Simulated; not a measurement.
The numbers below are computed, except where a source is named.
Species: Hf3+. Configuration: [Xe] 4f14 5d1 (the NIST ground configuration). Code: a radial shooting solver on a logarithmic mesh with Libxc functionals. Model: Dirac Kohn-Sham, XLYP, spin-unpolarised, spherical densities, point nucleus; open shells are shared between the two j in proportion to 2j + 1.

Radial electron density D(r) = 4 pi r^2 rho(r):

| r (bohr) | D(r) (e/bohr) |
|---|---|
| 0.001486 | 12.76 |
| 0.00173 | 15.95 |
| 0.002014 | 19.82 |
| 0.002345 | 24.47 |
| 0.00273 | 29.98 |
| 0.003178 | 36.39 |
| 0.0037 | 43.71 |
| 0.004307 | 51.87 |
| 0.005014 | 60.68 |
| 0.005837 | 69.85 |
| 0.006795 | 78.90 |
| 0.007911 | 87.26 |
| 0.00921 | 94.21 |
| 0.01072 | 99.06 |
| 0.01248 | 101.3 |
| 0.01453 | 100.7 |
| 0.01692 | 97.80 |
| 0.01969 | 93.74 |
| 0.02293 | 90.37 |
| 0.02669 | 89.84 |
| 0.03107 | 93.85 |
| 0.03617 | 102.7 |
| 0.04211 | 114.5 |
| 0.04902 | 125.3 |
| 0.05707 | 130.7 |
| 0.06644 | 127.6 |
| 0.07734 | 117.5 |
| 0.09076 | 105.5 |
| 0.1057 | 100.6 |
| 0.123 | 105.4 |
| 0.1432 | 115.0 |
| 0.1667 | 118.9 |
| 0.1941 | 108.9 |
| 0.2259 | 87.56 |
| 0.263 | 67.09 |
| 0.3062 | 59.00 |
| 0.3565 | 63.50 |
| 0.415 | 70.04 |
| 0.4831 | 68.13 |
| 0.5624 | 56.39 |
| 0.6547 | 41.03 |
| 0.7622 | 28.50 |
| 0.8874 | 20.79 |
| 1.033 | 16.25 |
| 1.203 | 12.63 |
| 1.4 | 9.023 |
| 1.63 | 5.677 |
| 1.897 | 3.110 |
| 2.209 | 1.497 |
| 2.572 | 0.6486 |
| 2.994 | 0.2605 |
| 3.485 | 0.09730 |
| 4.057 | 0.03216 |
| 4.723 | 0.008576 |
| 5.499 | 0.001712 |
| 6.401 | 0.0002422 |

D(r) has 4 maxima, at r = 0.0130, 0.0585, 0.163, 0.435 bohr, and minima at 0.0252, 0.106, 0.309 bohr, inside which lie 2.01, 11.13, 29.83 electrons.

The run behind this needed 0.27 s (wall time) on one thread (processor not recorded).
